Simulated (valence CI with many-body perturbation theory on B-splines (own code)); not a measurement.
# Questions on Og³⁷⁺

Method: valence CI with perturbative core correlation (CI+MBPT): three valence electrons over a frozen Dirac-Fock core [Xe] 4f14 5d10, a basis of 8 s, 8 p, 9 d, 9 f, 6 g, 3 h, 2 i functions for each j, with the one-electron correlation potential Σ1, the two-electron term Σ2, the three-electron term Σ3, Breit, model QED; selected CI, second order for the rest (own B-spline code, finite nucleus).

The last digits are not significant, and no measured levels were compared; by estimate large intervals hold to a few tenths of a per cent, small ones and those within an open d or f shell to about a per cent. The start configuration was taken from a lighter ion of the sequence.

Levels are named by their leading jj configuration (3d3/2^4 stands for four electrons in 3d with j = 3/2), which in mixed levels can hold well under half, so a name can repeat and another be missing.

Rates and lifetimes use the calculated energies. Strong lines usually hold to 10 to 20 %, long lifetimes can be off by a factor of two.

What is the ground level?

(5f5/2^3) J=9/2, composition 58 % 5f3 4I° + 34 % 5f3 2H° + 6 % 5f3 2G°, g = 0.819.

What is the ionisation energy?

1183.4 eV.

How well does LS coupling describe the low levels?

Among the lowest 20 levels the leading LS term, summed over configurations, holds 50 % on average. For single configurations the figures are 50 % in LS and 97 % in jj coupling. Terms mix most in the J = 9/2 level at 13.910 eV, where the leading one holds 35 %.

Where does the other parity begin?

At (5f5/2^2 6s) J=7/2, 30.502 eV.

Name the longest-lived excited levels whose lifetime is computed, and their main decay.

(5f5/2^3) J=5/2 at 6.324 eV lives 216 ms, mostly by M1 to (5f5/2^3) J=3/2; (5f5/2^2 5f7/2) J=15/2 at 17.351 eV lives 38.5 ms, mostly by M1 to (5f5/2^2 5f7/2) J=13/2; (5f5/2^2 5f7/2) J=13/2 at 15.465 eV lives 3.13 ms, mostly by M1 to (5f5/2^2 5f7/2) J=11/2. The lifetime of (5f5/2^3) J=3/2 is too uncertain to give, and may be longer.

The run behind this took 2.8 min of wall time on one thread of Intel Xeon Platinum 8488C (Sapphire Rapids). The host was shared, so the time is rough.
